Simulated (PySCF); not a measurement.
Trends in electronic spectra. Method used: PySCF, TDDFT CAM-B3LYP/def2-SVPD, vertical, gas phase, core orbitals frozen in the response. Geometries: PBE0-D3(BJ)/def2-SVP; one conformer of each isolated species. Triplets are in the Tamm–Dancoff approximation.

Question: Rank by computed lowest singlet excitation energy, lowest first.
A. `FC(F)C1=CC=CC12CC2`
B. `[H][Ti]([CH3])([CH3])[CH3]`
C. `[SiH](C)(C)O`
D. `CC[C@@H]1CC(=O)CCC1=O`
E. `BSC`
F. `[SiH2](O)CC`

Answer: B (3.66 eV), D (4.26 eV), A (4.86 eV), E (6.10 eV), F (7.04 eV), C (7.33 eV).

| SMILES | S1 (eV) | first f ≥ 0.01 (nm) | gap (eV) | f (S1) | LUMO (eV) | S1 mainly |
| --- | --- | --- | --- | --- | --- | --- |
| [H][Ti]([CH3])([CH3])[CH3] | 3.66 | 235 | 8.66 | 0.000 | -0.58 | H→L/L+1 (≥46%) |
| CC[C@@H]1CC(=O)CCC1=O | 4.26 | 168 | 8.91 | 0.000 | 0.06 | H→L (54%) |
| FC(F)C1=CC=CC12CC2 | 4.86 | 255 | 7.82 | 0.098 | -0.12 | H→L (98%) |
| [H]B([H])SC | 6.10 | 201 | 9.19 | 0.004 | 0.01 | H-1→L (93%) |
| CC[SiH2]O | 7.04 | 176 | 10.35 | 0.011 | 0.82 | H→L (86%) |
| C[SiH](C)O | 7.33 | 169 | 10.66 | 0.018 | 0.99 | H→L (79%) |

H and L stand for HOMO and LUMO. A slash joins orbitals within 0.01 eV of each other, whose weights are summed (≥ marks a lower bound).

- `[H][Ti]([CH3])([CH3])[CH3]`: for S1 the Löwdin share of titanium is 35% in HOMO and 82% in LUMO+1.
- `CC[C@@H]1CC(=O)CCC1=O`: Löwdin shares by element: HOMO oxygen 47% or more, carbon 31% or more (atoms not listed hold the other 22%); LUMO carbon 36% or more, oxygen 33% (atoms not listed hold the other 31%).
- `FC(F)C1=CC=CC12CC2`: Löwdin shares by element: HOMO carbon 83% or more (atoms not listed hold the other 17%); LUMO carbon 64% or more (atoms not listed hold the other 36%).
- `[H]B([H])SC`: Löwdin shares by element: HOMO sulfur 64%, boron 17%, carbon 11%; LUMO boron 49%, sulfur 28%, hydrogen 19% or more.
- `CC[SiH2]O`: Löwdin shares by element: HOMO carbon 37%, oxygen 21%, silicon 20% (atoms not listed hold the other 23%); LUMO oxygen 29%, silicon 28%, hydrogen 23% or more (atoms not listed hold the other 19%).
- `C[SiH](C)O`: Löwdin shares by element: HOMO oxygen 30%, carbon 24% or more, silicon 20%, hydrogen 13% or more; LUMO silicon 28%, oxygen 24%, hydrogen 14% or more, carbon 10% or more (atoms not listed hold the other 24%).

Timing: 6 timed runs behind this (TDDFT CAM-B3LYP/def2-SVPD; inputs of 8 to 22 atoms) took 5.2 s to 9.8 min of wall time each (median 54 s), on one thread of Arm Neoverse N1 or Arm Neoverse V2 (where recorded). Some hosts were shared with other jobs, which can slow a run.
